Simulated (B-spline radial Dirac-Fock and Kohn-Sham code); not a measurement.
Auger parameter of curium: the M5 level and its strongest M5-NN line

Calculated with a radial B-spline solver, using Dirac-Fock ΔSCF + Breit + QED. The modified Auger parameter α′ is the binding energy plus the kinetic energy of the Auger electron; it does not depend on the energy zero. For free ions it tends to fall with charge, since less charge screens the final holes.

```
            species               configuration  binding 3d5/2 (eV)  Auger line  kinetic (eV)  α′ (eV)
                 Cm            [Rn] 5f7 6d1 7s2              4020.7    N6N7 J=6        2997.4   7018.1
                 Cm                [Rn] 5f7 6d3              4018.2    N6N7 J=6        3001.2   7019.4
                 Cm            [Rn] 5f7 7s2 7p1              4023.7    N6N7 J=6        2994.0   7017.7
                Cm⁺                [Rn] 5f7 7s2              4029.5    N6N7 J=6        2986.9   7016.5
               Cm³⁺                    [Rn] 5f7              4046.5    N6N7 J=6        2968.2   7014.6
               Cm³⁺                [Rn] 5f6 6d1              4053.1    N6N7 J=6        2961.0   7014.2
Cm³⁺ (Watson 2.2 Å)                    [Rn] 5f7              4026.8    N6N7 J=6        2987.8   7014.6
Cm³⁺ (Watson 2.7 Å)                    [Rn] 5f7              4030.5    N6N7 J=6        2984.2   7014.6
               Cm⁴⁺                    [Rn] 5f6              4065.2    N6N7 J=6        2948.0   7013.2
Cm⁴⁺ (Watson 1.8 Å)                    [Rn] 5f6              4033.3    N6N7 J=6        2979.9   7013.2
               Cm⁵⁺                    [Rn] 5f5              4085.5    N6N7 J=6        2926.5   7012.0
Cm⁵⁺ (Watson 2.7 Å)                    [Rn] 5f5              4058.8    N6N7 J=6        2953.2   7012.0
               Cm⁶⁺                    [Rn] 5f4              4107.2    N6N7 J=6        2904.0   7011.2
Cm⁶⁺ (Watson 1.8 Å)                    [Rn] 5f4              4059.2    N6N7 J=6        2952.0   7011.2
  Cm⁶⁺ (Watson 3 Å)                    [Rn] 5f4              4078.4    N6N7 J=6        2932.8   7011.2
               Cm⁷⁺  [Xe] 4f14 5d10 5f5 6s2 6p4              4119.6    N6N7 J=6        2891.2   7010.9
```
